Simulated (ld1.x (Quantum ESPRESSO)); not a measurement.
**Plane-wave convergence, RRKJ potential for berkelium (Bk)**

* Element: Bk
* Generator: ld1.x (Quantum ESPRESSO) 7.5
* Type: norm-conserving RRKJ (Kleinman–Bylander form)
* Functional: PBEsol
* Relativity: scalar-relativistic
* Frozen core: [Xe] 4f14 5d10
* Valence charge: 19
* Reference configuration: 5f9 6s2 6p6 6d0 7s1 7p0 (charge +1)
* Partial waves: 6s (bound): rc 1.40 bohr; 6p (bound): rc 2.05 bohr; 5f (bound): rc 0.95 bohr; 6d (bound, empty): rc 2.35 bohr
* Local potential: the d channel
* Core correction: a·sin(br)/r model core inside 0.75 bohr
* rho0: 0.005

Occupied shells without a wave of their own: 7s. They enter only through the test configuration that unscreens the potential, and ld1.x also counts them in the model core charge.

The pseudo-atom Hamiltonian at the reference potential is diagonalised in spherical Bessel functions j_l(qr) that vanish at 20 bohr, with q² up to the cutoff. All-electron valence levels (Ry): 6s -4.4917, 7s -0.6792, 6p -2.2311, 7p -0.3704, 5f -0.7443, 6d -0.4824.

**Question.** How do the lowest levels (Ry) of each channel move with the cutoff, and are there ghosts?

**Answer.**

```
cutoff (Ry)     s #1     s #2     p #1     p #2     f #1     d #1     d #2  Σ f·Δε (mRy)
          8  -3.8022  -0.6945  -2.1468  -0.3641  -0.0730  -0.4711  -0.1322        7942.4
         15  -4.0653  -0.6974  -2.1724  -0.3684  -0.0732  -0.4820  -0.1341        7257.4
         25  -4.3673  -0.7051  -2.2233  -0.3717  -0.0734  -0.4823  -0.1342        6339.2
         35  -4.3954  -0.7058  -2.2309  -0.3723  -0.0737  -0.4824  -0.1342        6234.2
         50  -4.4285  -0.7064  -2.2310  -0.3723  -0.0750  -0.4824  -0.1342        6154.1
         70  -4.4781  -0.7071  -2.2311  -0.3723  -0.1938  -0.4824  -0.1342        4984.5
        100  -4.4915  -0.7073  -2.2311  -0.3723  -0.6497  -0.4824  -0.1342         854.6
        140  -4.4918  -0.7073  -2.2311  -0.3723  -0.7398  -0.4824  -0.1342          43.6
        180  -4.4919  -0.7073  -2.2311  -0.3723  -0.7435  -0.4824  -0.1342           9.7
        260  -4.4919  -0.7073  -2.2311  -0.3723  -0.7444  -0.4824  -0.1342           1.3
        400  -4.4919  -0.7074  -2.2311  -0.3723  -0.7446  -0.4824  -0.1342           0.0
```

Result: no extra level below or beside the all-electron valence levels (s, p, f, d tested); 10 mRy is reached at 180 Ry and 1 mRy at over 300 Ry.

The potential misses its own reference levels by up to 0.4 eV. ld1.x takes every shell without a wave as core, so the model core holds the 7s electrons as well and exchange and correlation see them twice. This cancels in the reference configuration, but the file is broken for other ones, and its errors say nothing about a proper core correction. Its largest configuration-test error is -1220 meV.

Cost: the run behind this took 2.2 s of wall time on one thread (processor not recorded).
